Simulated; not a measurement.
`C#[C][In]([CH3])[CH3]` + NH₃ → `[CH3][In]([CH3])[NH2]` + `C#C`  (ligand exchange at the In–C bond)

Program: an electronic-structure code. Geometries: PBE0-D4/def2-TZVP. ΔE: electronic, gas phase. CCSD(T)/CBS is the MP2 limit (def2-TZVPP, def2-QZVPP) plus CCSD(T) − MP2 in def2-TZVPP, frozen cores. This one scheme is used for every species. DFT in def2-TZVPP. Elements past krypton have def2 core potentials. For In outer-core shells are correlated without core-valence functions, which leaves a few kJ/mol of doubt a bond. One conformer a species, not always the lowest.

```json
{"species": "`C#[C][In]([CH3])[CH3]`", "r2SCAN0-D4 energy (Eh)": "-346.67601"}
{"species": "NH₃", "r2SCAN0-D4 energy (Eh)": "-56.54149"}
{"species": "`[CH3][In]([CH3])[NH2]`", "r2SCAN0-D4 energy (Eh)": "-325.91257"}
{"species": "`C#C`", "r2SCAN0-D4 energy (Eh)": "-77.29678"}
```

(1) Work out ΔE.

Largest T1 diagnostic among the species: 0.013.

## Answers

(1) ΔE = (-325.91257) + (-77.29678) − (-346.67601) − (-56.54149) = 0.00815 Eh = +5.1 kcal/mol. CCSD(T)/CBS gives +3.9 kcal/mol.

From r2SCAN to r2SCAN0 (25 % exact exchange), in def2-TZVPP and without D4, ΔE moves by +0.7 kcal/mol. Leaving LDA and LC-ωPBE aside and taking each functional with its dispersion term where it has one, the values, not all of them listed here, spread over 2.7 kcal/mol, from BLYP-D4 to PBE-QIDH. LDA lies −1.7 kcal/mol from PBE without D4.

Wall-clock times of runs on species here (4 to 12 atoms): BLYP-D4/def2-TZVPP single point (4 runs), 0.35 to 2.8 s each; CCSD(T)/def2-TZVPP single point (4 runs), 1.1 s to 5.7 min each. They ran on 2 to 4 threads of AMD EPYC 7R13 or Arm Neoverse V2 (where recorded). Some hosts were shared with other jobs. The program was a development build.
